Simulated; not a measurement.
Isolated molecules relaxed with PBE0-D4/def2-TZVP; ΔE leaves out vibrations. CCSD(T)/CBS adds triple-zeta CCSD(T) − MP2 to the extrapolated MP2 energy (def2 sets, frozen cores). DFT in def2-TZVPP. Elements past krypton have def2 core potentials. For In outer-core shells are correlated without core-valence functions, which leaves a few kJ/mol of doubt a bond. Each species was taken in one conformer, which may not be the lowest.

`CC(C)([SiH3])S` + `[CH3][In]([NH2])[OH]` → `[CH3][In]([NH2])[O][SiH3]` + `CC(C)S`  (ligand exchange at the Si–C bond)

`CC(C)([SiH3])S`:

Cartesian coordinates in Å:
```
C -0.711 0.320 1.263
C -0.172 -0.183 -0.073
C -0.304 0.888 -1.150
Si 1.655 -0.667 0.122
S -1.021 -1.715 -0.576
H -0.165 1.211 1.591
H -1.766 0.596 1.166
H -0.634 -0.440 2.041
H 0.068 0.538 -2.115
H -1.354 1.170 -1.279
H 0.249 1.791 -0.871
H 2.403 0.554 0.530
H 2.201 -1.168 -1.165
H 1.808 -1.707 1.171
H -2.258 -1.190 -0.656
```

`[CH3][In]([NH2])[OH]`:

```xyz
10

C     0.610    0.911    1.571
In   -0.254   -0.116   -0.082
N     0.597   -0.844   -1.764
O    -2.184   -0.609    0.053
H    -0.068    0.852    2.420
H     1.568    0.464    1.835
H     0.772    1.958    1.314
H     0.004   -1.064   -2.550
H     1.459   -0.439   -2.100
H    -2.504   -1.113   -0.698
```

`[CH3][In]([NH2])[O][SiH3]`:

```xyz
13

C    -0.559   -2.496   -0.993
In   -0.005   -0.478   -0.648
N     0.568    1.099   -1.749
O    -0.260    0.146    1.239
Si   -0.012    1.509    2.073
H    -1.566   -2.651   -0.605
H     0.127   -3.150   -0.454
H    -0.534   -2.738   -2.055
H     0.962    1.883   -1.251
H     1.054    0.962   -2.621
H     0.760    1.240    3.320
H     0.765    2.518    1.283
H    -1.299    2.156    2.462
```

`CC(C)S`:

Cartesian coordinates in Å:
```
C 1.268 -0.051 0.398
C 0.078 0.041 -0.539
C -1.139 -0.687 0.002
S -0.304 1.765 -0.985
H 2.140 0.457 -0.016
H 1.035 0.410 1.362
H 1.529 -1.098 0.583
H 0.351 -0.393 -1.507
H -0.906 -1.741 0.183
H -1.458 -0.248 0.953
H -1.977 -0.630 -0.693
H -0.616 2.175 0.257
```

```tsv
level	ΔE (kJ/mol)
r2SCAN-D4	-125.9
ωB97X-V	-126.0
ωB97M-V	-123.7
B2PLYP	-133.4
PBE	-115.4
SCS-MP2/def2-TZVPP	-131.6
HF/def2-QZVPP	-163.3
HF/CBS(def2)	-163.6
```

(1) What does CCSD(T)/CBS give? (An estimate is asked.)

Largest T1 diagnostic among the species: 0.015.

Answers

(1) The calculation gave: -125.5 kJ/mol. The listed levels differ from it by -0.4, -0.5, 1.8, -7.9, 10.1, -6.1, -37.8, -38.1 kJ/mol.

From PBE to PBE0 (25 % exact exchange), in def2-TZVPP and without D4, ΔE moves by −7.5 kJ/mol. The D4 term adds +8.9 kJ/mol with B3LYP and +4.6 kJ/mol with PBE0; it sums over pairs of atoms, weighted by their polarisabilities, and B3LYP, whose exchange is more repulsive, gets the larger term. In def2-TZVPP, CCSD(T) changes the Hartree–Fock value by +34.9 kJ/mol (the triples alone add +5.3 kJ/mol) and MP2 changes it by +37.5 kJ/mol.

B3LYP here is the variant with VWN-RPA as its local correlation; programs differ in this.

CCSD(T)/CBS has its own doubt, a few kJ/mol and more with outer-core shells, so smaller differences from it don't rank the levels.

Wall-clock times of runs on species here (10 to 15 atoms): PBE0-D4/def2-TZVPP single point (4 runs), 1.7 to 4.2 s each on 2 to 4 threads, plus one NVIDIA H100 GPU for 2 of the runs; B97M-V/def2-TZVPP single point (3 runs), 2.9 to 6.5 s each on 2 to 4 threads, plus one NVIDIA H100 GPU for one of the runs; wB97X-V/def2-TZVPP single point (4 runs), 2.3 to 5.5 s each on 2 to 4 threads, plus one NVIDIA H100 GPU for 2 of the runs; MP2/def2-QZVPP single point (4 runs), 3.4 to 14 s each on 2 to 4 threads, plus one NVIDIA H100 GPU for 2 of the runs; PBE0-D4/def2-TZVP relaxation (4 runs), 10 to 25 s each on 2 to 4 threads, plus one NVIDIA H100 GPU for 2 of the runs; PBE0-D4/def2-TZVP vibrational analysis (3 runs), 72 to 93 s each on 2 to 4 threads, plus one NVIDIA H100 GPU for one of the runs. They ran on AMD EPYC 7R13 or Arm Neoverse V2 (where recorded). Some hosts and some GPUs were shared, and the program was a development build.
